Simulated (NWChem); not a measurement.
```json
[
 {"": "A", "SMILES": "O=C(C=C(O)C(F)(F)F)C(F)(F)F", "formula": "C5H2F6O2", "geometry optimised at": "PBE0/def2-SVP"},
 {"": "B", "SMILES": "B[SeH]", "formula": "BH3Se", "geometry optimised at": "PBE-D3(BJ)/def2-SVP"},
 {"": "C", "SMILES": "[NH2][Al]([F])[F]", "formula": "AlNH2F2", "geometry optimised at": "PBE0/def2-SVP"},
 {"": "D", "SMILES": "C#C[C@H](N)[SiH3]", "formula": "C3H7NSi", "geometry optimised at": "PBE-D3(BJ)/def2-SVP"}
]
```

Question: Rank by dipole moment, lowest first, as NWChem gives it at BP86/6-31G*. Flexible species stand in one conformer each, which need not be the lowest.

Answer: B (0.78 D), D (1.20 D), C (2.64 D), A (4.32 D)
